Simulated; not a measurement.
Ligand exchange: GeH(CH3)2Br + BH3 → GeH2(CH3)2 + BH2Br

Species: GeH(CH3)2Br, singlet; BH3 (borane) `B`, singlet; GeH2(CH3)2, singlet; BH2Br `BBr`, singlet. The partners trade Br for H: Ge–Br and B–H bonds give way to Ge–H and B–Br.

Shapes, held fixed at every level: PBE0-D4/def2-TZVP. Programs: an electronic-structure code. Electronic energies: no zero-point or thermal term.

| level | kind | ΔE (kJ/mol) | less CCSD(T)/def2-TZVPP | core time (sum over the molecules) |
| --- | --- | --- | --- | --- |
| r2SCAN-D4/def2-TZVPP | meta-GGA | +1.9 | -1.2 | 42 s |
| PBE0-D4/def2-TZVPP | global hybrid | +2.9 | -0.2 | 29 s |
| wB97M-V/def2-TZVPP | range-separated hybrid | +7.1 | +4.0 | 98 s |
| B2PLYP/def2-TZVPP | double hybrid | +4.5 | +1.4 | 49 s |
| MP2/def2-TZVPP | perturbation theory | +6.9 | +3.8 | – |
| CCSD/def2-TZVPP | coupled cluster or CI | +5.3 | +2.2 | – |
| CCSD(T)/def2-TZVPP | coupled cluster or CI | +3.1 | 0.0 | 59 s |

The highest level, CCSD(T)/def2-TZVPP, gives ΔE = +3.1 kJ/mol; the levels span +1.9 to +7.1. That is about zero within the method's error. The column of differences is taken from that level and isn't an error. No measured value is set beside it here. Relativity is left out for Br, Ge unless named. Correlated rows may include outer-core shells of Br, Ge, which these sets cover unevenly. Core time is wall time times threads, on shared x86 and Arm servers, and rough.

Run times: 23 timed runs behind this (inputs of 4 to 11 atoms) took 0.45 s to 4.2 min of wall time each (median 6.5 s), on 2 threads of AMD EPYC 7R13 (where recorded), plus one NVIDIA H100 GPU for 2 of the runs. Some hosts and some GPUs were shared with other jobs. The program was a development build.
